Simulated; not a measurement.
The multiplicity was assumed; other spin states weren't computed. def2 core potentials replace the inner electrons of Zr.

B3LYP has the VWN-RPA correlation part, as in Gaussian. 

Z-matrix (Å, degrees):
```
Zr
Si 1 2.6968
Si 2 2.6222 1 64.78
Si 3 2.4619 2 67.35 1 75.48
Si 4 2.4611 3 113.08 2 -24.92
Si 5 2.4603 4 126.63 3 -8.86
Si 3 2.4620 4 126.41 5 8.71
Si 6 2.4620 5 113.11 4 8.84
Si 6 2.5361 5 116.25 4 -59.78
Si 9 2.4751 6 110.35 5 -21.49
Si 10 2.4715 9 125.89 6 58.42
Si 10 2.4721 11 60.05 1 -74.01
Si 11 2.4749 10 125.85 12 -67.29
Si 12 2.4749 10 125.85 11 67.47
Si 12 2.4760 10 91.23 11 131.54
Si 11 2.4763 10 91.40 12 -131.52
Si 10 2.4780 11 91.23 12 131.58
```
Charge 0, spin multiplicity 1.

Question: Give the vertical electron affinity (Delta-SCF), HOMO–LUMO gap, vertical ionisation energy (Delta-SCF), dipole moment, HOMO, total energy and LUMO at the level the program with B3LYP-D3(BJ)/def2-SVPD // PBE-D3(BJ)/def2-SVP.

Answer: 
```yaml
vertical electron affinity (Delta-SCF): 1.91 eV
HOMO–LUMO gap: 3.36 eV
vertical ionisation energy (Delta-SCF): 7.74 eV
dipole_moment: 0.12 D
HOMO: -6.53 eV
total_energy: -127294.68 eV
LUMO: -3.16 eV
```
